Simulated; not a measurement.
The numbers below are computed, except where a source is named.
Db0.5+, 104.5 electrons, occupied as [Rn] 5f14 7s2 6d(up 1.5, down 1) (fractional occupations, a model configuration).

Code: a radial shooting solver on a logarithmic mesh with Libxc functionals. Model: scalar-relativistic Kohn-Sham, BLYP, spin-polarised, spherical densities, point nucleus.

Energy parts (hartree):
total: -39521.0895
kinetic: 50233.0627
electron-nucleus: -103487.2533
Hartree: 14338.7367
exchange-correlation: -605.6355

Orbitals (lengths in bohr, moments of r in powers of bohr):
orbital  occ.  eigenvalue (hartree)      <r^2>       <r^4>
1s down     1             -5967.842  0.0001740   9.178e-08
1s up       1             -5967.842  0.0001740   9.178e-08
2s up       1             -1177.955   0.002556  0.00001169
2s down     1             -1177.955   0.002556  0.00001169
2p up       3             -918.9350   0.002515  0.00001275
2p down     3             -918.9347   0.002515  0.00001275
3s up       1             -309.6054    0.01651   0.0004134
3s down     1             -309.6053    0.01651   0.0004134
3p up       3             -239.8729    0.01901   0.0005656
3p down     3             -239.8729    0.01901   0.0005656
3d up       5             -192.4507    0.01607   0.0004478
3d down     5             -192.4505    0.01607   0.0004478
4s up       1             -84.99694    0.07432    0.007869
4s down     1             -84.99670    0.07432    0.007869
4p up       3             -62.41215    0.09127     0.01205
4p down     3             -62.41194    0.09127     0.01205
4d up       5             -44.34049    0.09844     0.01470
4d down     5             -44.34023    0.09844     0.01470
4f up       7             -26.66671    0.09107     0.01414
4f down     7             -26.66647    0.09107     0.01414
5s up       1             -20.49250     0.2955      0.1215
5s down     1             -20.49191     0.2955      0.1215
5p up       3             -13.14620     0.3899      0.2152
5p down     3             -13.14572     0.3899      0.2152
5d up       5              -6.79642     0.5165      0.3973
5d down     5              -6.79595     0.5164      0.3972
6s up       1              -3.24626      1.369       2.682
6s down     1              -3.24310      1.367       2.674
6p up       3              -1.50043      2.249       7.614
6p down     3              -1.49401      2.244       7.583
5f up       7              -1.00243     0.9685       1.819
5f down     7              -1.00071     0.9660       1.806
7s up       1              -0.35805      10.14       158.4
7s down     1              -0.35081      10.26       162.8
6d up     1.5              -0.23989      6.909       92.21
6d down     1              -0.23146      7.016       96.17

The highest occupied level is 6d down at -6.298 eV. The density falls to 0.001 e/bohr^3 at r = 4.70 bohr. Summed over all electrons, <r^2> = 78.92 bohr^2, which gives a Langevin (diamagnetic) susceptibility term of -62.5 x 10^-6 cm^3/mol. Spin moment in Bohr magnetons: 0.5.

Cost: the calculation behind this took 0.41 s of wall time on one thread (processor not recorded).
